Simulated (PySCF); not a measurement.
C₃H₄O₂Si, SMILES C#C[SiH2]C(=O)O. Atoms are numbered in the order given.

```xyz
10

C     -0.6459    -2.8829     0.0000
C     -0.0002    -1.8518     0.0000
Si     0.9649    -0.2998     0.0000
C     -0.1570     1.2659     0.0000
O      0.3260     2.3689     0.0000
O     -1.4742     1.0445     0.0000
H     -1.2199    -3.7929     0.0000
H      1.8107    -0.2109     1.2211
H      1.8107    -0.2109    -1.2211
H     -1.9058     1.9176     0.0000
```
Charge 0, spin multiplicity 1.

The structure is a stationary point at PBE0-D3(BJ)/def2-SVP. This is a generated structure with no PubChem entry under its InChIKey; it may be hypothetical. The values are those of a single conformer.

Computed with HF/def2-TZVP in PySCF.

ESP charges are fitted to the potential on shells at 1.4 to 2.0 van der Waals radii. Atomic charges (e):

```
atom  meta-Löwdin  Löwdin  ESP fit  Mulliken
----  -----------  ------  -------  --------
C1          -0.12   -0.07    -0.38     -0.20
C2          -0.35   -0.22    -0.11     -0.26
Si3          0.78    0.44     0.38      0.53
C4           0.41   -0.53     0.66      0.33
O5          -0.53    0.04    -0.59     -0.45
O6          -0.51    0.06    -0.62     -0.47
H7           0.18    0.13     0.34      0.21
H8          -0.12   -0.02    -0.07     -0.02
H9          -0.12   -0.02    -0.07     -0.02
H10          0.36    0.20     0.45      0.35
```

Task: Give the Mayer and Wiberg (Löwdin basis) orders of the bonds. (The exact figures need the calculation; the answer reports its results.)

Result: 
```tsv
bond	Mayer	Wiberg
C1–C2	2.85	3.01
C2–Si3	0.91	1.15
Si3–C4	0.87	0.97
C4–O5	1.92	2.71
C4–O6	1.12	1.81
C1–H7	0.94	0.92
Si3–H8	0.98	0.91
Si3–H9	0.98	0.91
O6–H10	0.84	0.96
```
